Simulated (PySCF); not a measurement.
# Worked example: refractive index and permittivity of the vapour

Al(F)3(MeCN) (C₂H₃AlF₃N), SMILES CC#N.[F][Al]([F])[F] (of its parts, which are bonded in the computed structure), neutral, multiplicity 1.

Coordinates come from a PBE0-D3(BJ)/def2-SVP optimisation. The structure was generated by enumeration; whether it is a known compound was not checked.

B3LYP/def2-TZVP (PySCF) gives a mean static polarisability of 47.3 bohr³ and a dipole moment of 9.82 D. Take an ideal gas at 298.15 K and 0.01 bar, whether or not the substance is that volatile.

Task: Work out n − 1 in the optical limit and the static ε − 1.

Result: 
Polarisability volume α' = 47.3 × 0.148185 = 7.01 Å³. Number density N = p/kT = 2.43e-7 Å⁻³.
Dilute limit of Lorentz–Lorenz: n − 1 = 2π N α' = 1.1e-5.
Orientation term of Debye: μ²/(3kT) = 8.098 Å³ × μ²(D²) = 780.89 Å³.
ε − 1 = 4π N (α' + μ²/3kT) = 0.0024. Orientation of the dipole supplies 99 % of the static response; it can't follow optical fields. Vibrational polarisation and dispersion are left out.
